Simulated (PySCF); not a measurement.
In(H)2(Cl)(HOMe) (CH6ClInO), SMILES CO.[Cl][InH2] (of its parts, which are bonded in the computed structure), neutral, multiplicity 1.

The structure is a stationary point at PBE0-D3(BJ)/def2-SVP. The def2 effective core potentials stand for the cores of In; spin–orbit coupling is left out.

Method: TDA-PBE/def2-SVPD run with PySCF.

Vertical excitations. The molecule is in vacuum.

Computed excitation energies, oscillator strengths and character:
```json
[
 {"state": "S1", "energy (eV)": "5.23", "λ (nm)": "237", "f": "0.003", "main pairs": "HOMO→LUMO 97 %"},
 {"state": "S2", "energy (eV)": "5.71", "λ (nm)": "217", "f": "0.003", "main pairs": "HOMO−1→LUMO 95 %"},
 {"state": "S3", "energy (eV)": "5.88", "λ (nm)": "211", "f": "0.039", "main pairs": "HOMO→LUMO+1 89 %"},
 {"state": "S4", "energy (eV)": "6.20", "λ (nm)": "200", "f": "0.017", "main pairs": "HOMO−1→LUMO+1 71 %, HOMO→LUMO+2 21 %"},
 {"state": "S5", "energy (eV)": "6.21", "λ (nm)": "200", "f": "0.005", "main pairs": "HOMO→LUMO+2 60 %, HOMO−2→LUMO 24 %, HOMO−1→LUMO+1 14 %"},
 {"state": "S6", "energy (eV)": "6.25", "λ (nm)": "198", "f": "0.006", "main pairs": "HOMO−2→LUMO 56 %, HOMO→LUMO+2 14 %, HOMO−3→LUMO 10 %"},
 {"state": "S7", "energy (eV)": "6.34", "λ (nm)": "195", "f": "0.027", "main pairs": "HOMO−3→LUMO 72 %"},
 {"state": "S8", "energy (eV)": "6.44", "λ (nm)": "193", "f": "0.001", "main pairs": "HOMO→LUMO+3 83 %"},
 {"state": "S9", "energy (eV)": "6.65", "λ (nm)": "186", "f": "0.008", "main pairs": "HOMO−1→LUMO+2 65 %, HOMO−4→LUMO 32 %"},
 {"state": "S10", "energy (eV)": "6.71", "λ (nm)": "185", "f": "0.063", "main pairs": "HOMO−4→LUMO 59 %, HOMO−1→LUMO+2 30 %"},
 {"state": "T1", "energy (eV)": "5.01", "λ (nm)": "247", "f": "0", "main pairs": "HOMO→LUMO 93 %"},
 {"state": "T2", "energy (eV)": "5.34", "λ (nm)": "232", "f": "0", "main pairs": "HOMO→LUMO+1 85 %"},
 {"state": "T3", "energy (eV)": "5.48", "λ (nm)": "226", "f": "0", "main pairs": "HOMO−1→LUMO 98 %"},
 {"state": "T4", "energy (eV)": "5.85", "λ (nm)": "212", "f": "0", "main pairs": "HOMO−2→LUMO 84 %"}
]
```
Triplets are in the Tamm–Dancoff approximation.
